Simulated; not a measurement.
Molecule: trihydroxy(methoxy)silane, CH$_{6}$O$_{4}$Si (charge 0, singlet). 
Structure (B3LYP-D3(BJ)/def2-TZVP minimum search):
SMILES: O[Si](O)(OC)O
```xyz
12

C      2.1679     0.1378    -0.7755
O      0.7912     0.4715    -0.9006
Si    -0.3771    -0.0120     0.1235
O     -0.7248    -1.6115     0.0844
O      0.1625     0.3062     1.6341
O     -1.7411     0.7785    -0.3119
H      2.7174     0.6934    -1.5347
H      2.5480     0.4076     0.2121
H      2.3250    -0.9318    -0.9374
H     -1.3147    -1.9128    -0.6111
H     -0.2605    -0.1570     2.3610
H     -1.6453     1.6851    -0.6138
```
Charge 0, spin multiplicity 1.

Total electronic energies in hartree. Cores are frozen in the correlated levels unless marked. No spin-orbit coupling. Non-relativistic. Basis-set limits of correlation are two-point, X^-3; Hartree-Fock from the larger set. [CCSD(T)-MP2]/basis is that difference in the basis named.

```json
[
 {"level": "HF/6-31G", "program": "unnamed code", "energy (Eh)": "-629.69424"},
 {"level": "HF/cc-pV(D+d)Z", "program": "unnamed code", "energy (Eh)": "-629.96793"},
 {"level": "RI-HF/aug-cc-pV(T+d)Z", "program": "unnamed code", "energy (Eh)": "-630.13205"},
 {"level": "PBE-D3(BJ)/def2-TZVPD", "program": "unnamed code + dftd3", "energy (Eh)": "[?]"},
 {"level": "wB97M-V/def2-TZVPD", "program": "unnamed code", "energy (Eh)": "-632.35542"},
 {"level": "MP2/STO-3G", "program": "unnamed code", "energy (Eh)": "-622.16197"},
 {"level": "CCSD(T)/cc-pwCVTZ", "program": "unnamed code", "energy (Eh)": "-631.46564"},
 {"level": "RI-MP2/CBS(aug-cc-pV(T+d)Z,aug-cc-pV(Q+d)Z)+[CCSD(T)-MP2]/aug-cc-pV(D+d)Z", "program": "unnamed code", "energy (Eh)": "-631.6436"},
 {"level": "CCSD(T)/CBS(cc-pV(T+d)Z,cc-pV(Q+d)Z)", "program": "unnamed code", "energy (Eh)": "-631.6341"}
]
```

Q: Some entries are withheld; supply them.

A: 
- PBE-D3(BJ)/def2-TZVPD, energy (Eh): -631.95838
